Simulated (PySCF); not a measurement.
Core-level binding energies of CoCp(C2H4)2

CoCp(C2H4)2, C9H13Co (singlet state).
Structure used (PBE0-D3(BJ)/def2-SVP), in Å, numbered top down from 1:
```xyz
23
C9H13Co angstrom
Co    -0.0054    0.0075   -0.0488
C     -1.1949    0.2663    1.6193
C     -0.1344    1.2112    1.6557
C      1.0760    0.4701    1.6600
C      0.7613   -0.9243    1.6799
C     -0.6428   -1.0509    1.6586
H     -2.2579    0.5009    1.5745
H     -0.2320    2.2949    1.6507
H      2.0809    0.8896    1.6585
H      1.4795   -1.7422    1.6900
H     -1.2059   -1.9823    1.6466
C      1.4044    0.7454   -1.2702
C      1.4539   -0.6570   -1.2516
H      0.9983    1.2701   -2.1381
H      2.1296    1.3327   -0.7000
H      2.2197   -1.1721   -0.6642
H      1.0892   -1.2339   -2.1050
C     -1.3978   -0.7376   -1.2829
C     -1.4213    0.6652   -1.3062
H     -0.9873   -1.2987   -2.1260
H     -2.1443   -1.2900   -0.7041
H     -2.1855    1.2164   -0.7506
H     -1.0261    1.2083   -2.1679
```

The calculation used delta-SCF UKS SCAN, pcX-2 on the ionised atom (unc-x2c-TZVPall on a metal), pcseg-1 elsewhere, spin-free X2C in PySCF 2.14.0. Binding energies are ΔSCF values: E(core-ionised, relaxed orbitals) − E(ground state) at a fixed geometry, referred to the vacuum level.

**Question.** What binding energy does each computed site have?

**Answer.** 
```csv
atom(s),bonded to,level,binding energy (eV),above the level's lowest (eV),count
C2/C4,"2 C, H and Co",C 1s,290.22,+0.89,2
C12/C19,"C, 2 H and Co",C 1s,289.33,0.00,2
```

Lowest listed C 1s: C12/C19, bonded to C, 2 H and Co. Highest, 0.89 eV above it: C2/C4, bonded to 2 C, H and Co.

**Question.** What is the longest wavelength that can ionise C 1s of C2/C4 vertically?

**Answer.** λ = hc/E = 12398.42 eV Å / 290.22 eV = 42.721 Å.

**Question.** Which photon energy gives electrons from C 1s of C2/C4 a kinetic energy of 100 eV, and what is their de Broglie wavelength?

**Answer.** hν = 290.22 + 100 = 390.22 eV, recoil neglected; λ = 12.264 Å/√(E/eV) = 1.23 Å.

Topologically equivalent atoms share the value of their first member; where this conformer doesn't relate them by symmetry, their own values could differ. The list is incomplete; no value stands for C 1s of C3, C5, C6, C13, C18. No level of cobalt is listed. Isolated species at its PBE0-D3(BJ)/def2-SVP geometry, gas phase. Metal 2p energies of this one-determinant scheme are less reliable than its 1s energies.

The PySCF run behind this (23 atoms in its input) took 71 s of wall time on 2 threads of Intel Xeon Platinum 8488C, with a peak memory of 1.5 GiB. The host was shared with other jobs, which can slow a run.
